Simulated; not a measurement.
Two isomers of C2H8O2Si: A = `COC[SiH2]O`, B = `CO[SiH2]OC`.

Program: an electronic-structure code. Geometries: PBE0-D4/def2-TZVP. ΔE: electronic, gas phase. CCSD(T)/CBS is the MP2 limit (def2-TZVPP, def2-QZVPP) plus CCSD(T) − MP2 in def2-TZVPP, frozen cores. Functionals use def2-TZVPP. B3LYP here is the variant with VWN-RPA as its local correlation; programs differ in this. One conformer a species, not always the lowest.

Task: Which isomer does CCSD(T)/CBS put lower? Give the gap. (An estimate is asked.)

Result: The calculation gave: B, by 27.1 kcal/mol.

Task: Give E(B) − E(A) in kcal/mol with r2SCAN-D4, CCSD(T)/def2-SVP, HF/def2-TZVPP, B3LYP-D4, LDA (SPW92), B2PLYP, BLYP-D4. (An estimate is asked.)

Result: Computed: r2SCAN-D4 -26.4, CCSD(T)/def2-SVP -26.5, HF/def2-TZVPP -32.8, B3LYP-D4 -27.7, LDA (SPW92) -23.0, B2PLYP -28.4, BLYP-D4 -26.6. None reverses the order clearly.

Task: Does the order hold for the free energy at 298.15 K (harmonic terms from PBE0-D4)? (Best estimate.)

Result: Computed: Yes: G(B) − G(A) = -26.8 kcal/mol, for one conformer each. Modes under 60 cm⁻¹, often nearly free rotors, make the harmonic entropy too high.

Largest T1 diagnostic: 0.011.

In def2-TZVPP, CCSD(T) changes the Hartree–Fock value by +5.6 kcal/mol (the triples alone add +0.8 kcal/mol) and MP2 changes it by +5.1 kcal/mol. From PBE to PBE0 (25 % exact exchange), in def2-TZVPP and without D4, E(B) − E(A) moves by −1.3 kcal/mol.

Wall-clock times of runs on species here (13 atoms): BLYP-D4/def2-TZVPP single point (2 runs), 2.1 to 2.2 s each; B3LYP-D4/def2-TZVPP single point (2 runs), 4.5 to 5.5 s each; MP2/def2-QZVPP single point (2 runs), 23 to 27 s each; PBE0-D4/def2-TZVP vibrational analysis (2 runs), 2.7 to 3.4 min each. They ran on 4 threads of Arm Neoverse V2 or Intel Xeon Platinum 8259CL. The hosts were shared, so the times are rough. The program was a development build.
